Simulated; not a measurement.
Relaxation path of Ga(Me)3 (multiplicity 3). Level of theory: PBE0/def2-TZVP, unrestricted as run.

```xyz
13

Ga    -0.0188     0.0061    -0.0172
C     -1.4271    -1.4608    -0.1536
H     -1.1084    -2.2114    -0.9240
H     -2.4140    -1.0498    -0.4535
H     -1.5961    -1.9873     0.7682
C     -0.1520     1.7439    -1.0463
H      0.6501     1.7802    -1.8041
H     -0.1102     2.6339    -0.4416
H     -1.1383     1.7925    -1.6091
C      1.5659    -0.2649     1.2646
H      2.0307     0.6796     1.5925
H      2.4037    -0.8005     0.7127
H      1.3148    -0.8616     2.1114
```
Charge 0, spin multiplicity 3.

Energy above the end point at the optimiser's evaluations (trial steps that it rejected included):

(evaluation, kcal/mol): (1, 43.60); (5, 6.97); (9, 0.95); (13, 0.27); (17, 0.15); (21, 0.12); (25, 0.19); (29, 0.05); (33, 0.03); (37, 0.02); (41, 0.01); (45, 0.00)

Distances along the way (Å):

| evaluation | Ga1–C10 |
|---|---|
| 1 | 2.06 |
| 9 | 2.67 |
| 18 | 2.65 |
| 27 | 2.64 |
| 36 | 2.62 |
| 45 | 2.61 |

Outcome: it ends as a unit of C2H6Ga + CH3 held by a long Ga1···C10 bond of 2.61 Å, SMILES [CH3].[CH3][Ga][CH3]; minimum (C1). Which piece holds the spin is not read from the run. At this level the state lies 72.6 kcal/mol above the end found at multiplicity 1. <S²> = 2.01.
